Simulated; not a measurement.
`CC(C)[SiH]` + H₂ → `CC[SiH]` + CH₄ at 700 K and 1 bar (hydrogenolysis of a C–C bond).

Computed with an electronic-structure code on PBE0-D4/def2-TZVP structures; ΔE is electronic, products minus reactants. CCSD(T)/CBS adds triple-zeta CCSD(T) − MP2 to the extrapolated MP2 energy (def2 sets, frozen cores). This one scheme is used for every species.

| species | CCSD(T)/CBS energy (Eh) | H − E (kJ/mol) | S (J/(mol·K)) |
| --- | --- | --- | --- |
| `CC(C)[SiH]` | -407.98328 | 334.9 | 420.0 |
| H₂ | -1.17544 | 46.8 | 155.3 |
| `CC[SiH]` | -368.72354 | 243.8 | 377.7 |
| CH₄ | -40.46206 | 145.9 | 224.0 |

H − E and S are ideal-gas, rigid-rotor, harmonic terms from PBE0-D4/def2-TZVP, for one conformer and one mirror image of each species. The MP2-based limit puts H₂ 0.8 mEh under its directly extrapolated value; such offsets cancel only in part. 1 Eh = 2625.50 kJ/mol, R = 8.31446 J/(mol·K).

Q: By hand: ΔE, ΔH, ΔS and ΔG.

A: ΔE = (-368.72354) + (-40.46206) − (-407.98328) − (-1.17544) = -0.02688 Eh = -70.6 kJ/mol. Δ(H − E) = 243.8 + 145.9 − 334.9 − 46.8 = 8.0, so ΔH = -62.6 kJ/mol. ΔS = 377.7 + 224.0 − 420.0 − 155.3 = 26.4 J/(mol·K). ΔG = -62.6 − 700 × (26.4)/1000 = -81.1 kJ/mol.

Q: By hand: the equilibrium constant, and the temperature at which ΔG would vanish if ΔH and ΔS stayed fixed.

A: log₁₀ K = −ΔG/(RT ln 10) = 6.1. ΔH and −TΔS have one sign here, so there is no such temperature.

ΔH outweighs TΔS. A doubt of 5 kJ/mol in ΔE shifts log₁₀ K by 0.4 here. Other conformers and mirror images would add mixing entropy, several J/(mol·K) or more a flexible species. These are equilibria of isolated gas molecules and say nothing of rates. Largest T1 diagnostic: 0.012 (customary marks: 0.02 for closed shells, 0.045 for open ones).

Wall-clock times of runs on species here (2 to 12 atoms): PBE0-D4/def2-TZVP relaxation (4 runs), 0.15 to 36 s each; PBE0-D4/def2-TZVP vibrational analysis (4 runs), 0.15 s to 3.9 min each. They ran on 2 threads (processor not recorded). The program was a development build.
